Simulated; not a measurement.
Species: Ra I. Configuration: [Hg] 6p5.5 7s2 7p0.5 (fractional occupations, a model configuration).

All-electron calculation, scalar-relativistic Kohn-Sham, PBEsol, spin-polarised, spherical densities, finite nucleus; open shells are filled with parallel spins first (spin-orbit coupling, left out, can overturn this in heavy ions); Fermi nuclear charge, rms radius 5.7211 fm. Program: a radial shooting solver on a logarithmic mesh with Libxc functionals.

Energy parts (eV):
| part | energy |
|---|---|
| total | -679097.12 |
| kinetic | 784157.99 |
| electron-nucleus | -1707136.06 |
| Hartree | 255574.63 |
| exchange-correlation | -11693.69 |

Orbitals (lengths in bohr, moments of r in powers of bohr):
orbital  occ.  eigenvalue (eV)      <r>
1s up       1        -104088.8  0.01457
1s down     1        -104088.7  0.01457
2s up       1        -19134.29  0.06122
2s down     1        -19134.29  0.06122
2p up       3        -16134.26  0.05640
2p down     3        -16134.25  0.05640
3s up       1        -4748.569   0.1579
3s down     1        -4748.559   0.1579
3p up       3        -3905.302   0.1611
3p down     3        -3905.290   0.1611
3d up       5        -3120.523   0.1463
3d down     5        -3120.512   0.1463
4s up       1        -1166.653   0.3440
4s down     1        -1166.636   0.3440
4p up       3        -890.5665   0.3688
4p down     3        -890.5482   0.3688
4d up       5        -594.9626   0.3843
4d down     5        -594.9424   0.3843
4f up       7        -275.3865   0.3877
4f down     7        -275.3649   0.3877
5s up       1        -244.9332   0.7316
5s down     1        -244.8878   0.7316
5p up       3        -162.3564   0.8255
5p down     3        -162.3109   0.8254
5d up       5         -71.9536   0.9956
5d down     5         -71.8746   0.9947
6s up       1         -37.5362    1.665
6s down     1         -37.2122    1.663
6p up       3         -18.8650    2.063
6p down   2.5         -18.5165    2.066
6d up       0          -2.5569    3.751
6d down     0          -2.2994    3.745
7s up       1          -4.2550    4.484
7s down     1          -4.0191    4.455
7p up     0.5          -1.6105    6.238
7p down     0          -1.3266    6.254

The highest occupied level is 7p up at -1.611 eV. The configuration is held as typed, so some empty levels lie below it. Summed over all electrons, <r^2> = 122.5 bohr^2, which gives a Langevin (diamagnetic) susceptibility term of -97 x 10^-6 cm^3/mol. Spin moment in Bohr magnetons: 1.

The run behind this took 0.45 s (wall time) on one thread (processor not recorded).
